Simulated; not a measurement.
System: LiCl, net charge 0, singlet state. 
Coordinates optimised at B3LYP-D3(BJ)/def2-TZVP:
```
Li
Cl 1 2.0169
```

Computed values are from the program. Cores are frozen in the correlated levels unless marked. UHF or UKS for open shells. Spin-orbit coupling is left out. Non-relativistic. Basis-set limits of correlation are two-point, X^-3; Hartree-Fock from the larger set.

```yaml
atomisation energy De: 474.7 kJ/mol at CCSD(T)/CBS(def2-TZVPPD,def2-QZVPPD)
total_energy: -467.3213 Eh at CCSD(T)/CBS(def2-TZVPPD,def2-QZVPPD)
dipole_moment: 7.22 D at CCSD(T)/def2-SVPD
T1 diagnostic: 0.005 at CCSD/def2-QZVPPD
```
